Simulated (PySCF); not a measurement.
C₅H₅N, charge -1, doublet, at a GFN2-xTB geometry (a state made from the parent by changing its charge; the spin is typed, not shown lowest) (in this run its highest filled SCF level lies above zero, so its values depend strongly on the basis, on diffuse functions most of all). Base run: DF-M062X/6-311++G** (PySCF).

The PySCF input:
```python
from pyscf import gto, scf, dft
import numpy

mol = gto.M(
    atom='''
C    -0.469262    1.338670    0.044168
C    -1.340633    0.231485   -0.156907
C    -0.839808   -1.031425   -0.190982
N     0.483385   -1.378957   -0.045497
C     1.303472   -0.291274    0.147341
C     0.906334    1.007443    0.197784
H    -0.827529    2.360703    0.077889
H    -2.410489    0.400801   -0.283336
H    -1.503993   -1.885674   -0.345060
H     2.358447   -0.551836    0.264637
H     1.639251    1.799320    0.355927
''',
    basis='6-311++g**',
    charge=-1,
    spin=1,
    verbose=4,
)
print('smallest overlap eigenvalue', numpy.linalg.eigvalsh(mol.intor('int1e_ovlp'))[0])

mf = dft.UKS(mol)
mf.xc = 'm062x'
mf = mf.density_fit(auxbasis='def2-universal-jkfit')
mf.kernel()
mf.analyze()
```

The base run was repeated with changes; each row names its change, and settings that it needs were set with it.

```json
[
 {"change": "base", "ΔE vs base (mEh)": "0.000", "basis functions": "167", "orbitals kept": "167", "SCF cycles": "14", "outcome": "converged"},
 {"change": "remove_linear_dep_ threshold = 1e-8", "ΔE vs base (mEh)": "0.000", "basis functions": "167", "orbitals kept": "167", "SCF cycles": "14", "outcome": "converged"},
 {"change": "remove_linear_dep_ threshold = 1e-5", "ΔE vs base (mEh)": "0.032", "basis functions": "167", "orbitals kept": "166", "SCF cycles": "14", "outcome": "converged"},
 {"change": "remove_linear_dep_ threshold = 1e-2", "ΔE vs base (mEh)": "-", "basis functions": "167", "orbitals kept": "-", "SCF cycles": "50", "outcome": "not converged"},
 {"change": "cart = on", "ΔE vs base (mEh)": "-1.855", "basis functions": "173", "orbitals kept": "173", "SCF cycles": "14", "outcome": "converged"},
 {"change": "remove_linear_dep_ threshold = 1e-6", "ΔE vs base (mEh)": "0.000", "basis functions": "167", "orbitals kept": "167", "SCF cycles": "14", "outcome": "converged"},
 {"change": "remove_linear_dep_ threshold = 1e-4", "ΔE vs base (mEh)": "-", "basis functions": "167", "orbitals kept": "-", "SCF cycles": "50", "outcome": "not converged"},
 {"change": "remove_linear_dep_ threshold = 1e-3", "ΔE vs base (mEh)": "-", "basis functions": "167", "orbitals kept": "-", "SCF cycles": "50", "outcome": "not converged"}
]
```

Open shells are given as the SCF converged; they aren't shown to be the lowest states, and a large step between rows can be another state.
